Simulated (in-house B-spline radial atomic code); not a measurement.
## Response and correlation of Cf84+

Closed shell [Ne] 3s2 (3p1/2)2. Computed with a B-spline radial code for spherical atoms: Dirac-Hartree-Fock, relativistic RPA (time-dependent Dirac-Hartree-Fock) for the response and second-order many-body perturbation theory for correlation, no-pair Dirac-Coulomb Hamiltonian, finite nucleus.

The shells are closed in jj coupling only; the real ground state mixes other jj configurations.

Command:
```bash
python run_mb.py task.json out
```
Settings (nuclear radius in fm, box in bohr, cutoff in hartree; a minus after a letter marks j = l - 1/2):
```
basis_form          2
Z                   98
core_configuration  [Ne] 3s2 3p-2
rms_radius          5.84348
mass_number         251
speed_of_light      137.036
box_radius          1.287
lmax                7
intervals           53
virtual_cutoff      240100.0
```

Run time, properties included: 0.9 s on 1 thread of Arm Neoverse V2, with other jobs on the host.

```json
{"multipole (bohr³, bohr⁵, bohr⁷)": "dipole", "uncoupled": "0.00038431", "coupled RPA": "0.00038668"}
{"multipole (bohr³, bohr⁵, bohr⁷)": "quadrupole", "uncoupled": "5.3596e-06", "coupled RPA": "?"}
{"multipole (bohr³, bohr⁵, bohr⁷)": "octupole", "uncoupled": "6.9873e-08", "coupled RPA": "7.2083e-08"}
```

(1) What is the coupled quadrupole polarisability?

(2) Which subshells carry the dipole polarisability?

(3) What does the dipole shielding factor come to?

Dipole polarisability at imaginary frequency:

```tsv
u (Eh)	α(iu) (bohr³)
0	0.0003867
15.7	0.0003683
39.2	0.0002964
78.4	0.000181
118	0.0001159
157	8.189e-05
235	4.963e-05
313	3.486e-05
392	2.641e-05
549	1.726e-05
784	1.068e-05
1180	5.827e-06
1570	3.674e-06
2350	1.832e-06
3920	7.185e-07
7840	1.92e-07
```

(4) What dispersion coefficients follow for two such ions (the dispersion part alone)?

Lowest J = 1 odd-parity excitations:

```
energy (eV)  oscillator strength  leading channel  weight
     1753.8                0.146     3s1/2 → p3/2   0.721
     1838.3                 1.45     3p1/2 → d3/2   0.729
     6154.2               0.0701     3p1/2 → s1/2   0.999
     6543.7                0.297     3s1/2 → p1/2   0.998
     6997.6                0.463     3p1/2 → d3/2   0.998
     7144.5                0.131     3s1/2 → p3/2   0.999
     8948.2               0.0169     3p1/2 → s1/2     1.0
       9278               0.0921     3s1/2 → p1/2   0.989
```

Second-order correlation energy by the highest angular momentum of the excited pair (hartree): s -0.03832, p -0.2522, d -0.3695, f -0.08439, g -0.02829, h -0.01051, i -0.004757, k -0.002458.

(5) What is the second-order correlation energy at the partial-wave limit?

## Answers

(1) 5.683e-06 atomic units, +6 % against the uncoupled value.

(2) 3s1/2 56.5 %, 3p1/2 41.2 %, 2p3/2 1.8 %.

(3) The dipole shielding factor is 0.143, against the exact N/Z = 14/98 = 0.143 of the non-relativistic theorem.

(4) C6 = (3/π)∫α(iu)²du = 8.613e-06 hartree·bohr⁶ and C8 = 7.121e-07 hartree·bohr⁸.

(5) The listed waves sum to -0.79034 hartree; extrapolating the increments as (l + 1/2)⁻⁴ gives -0.79537 hartree, -1.55 eV per electron.
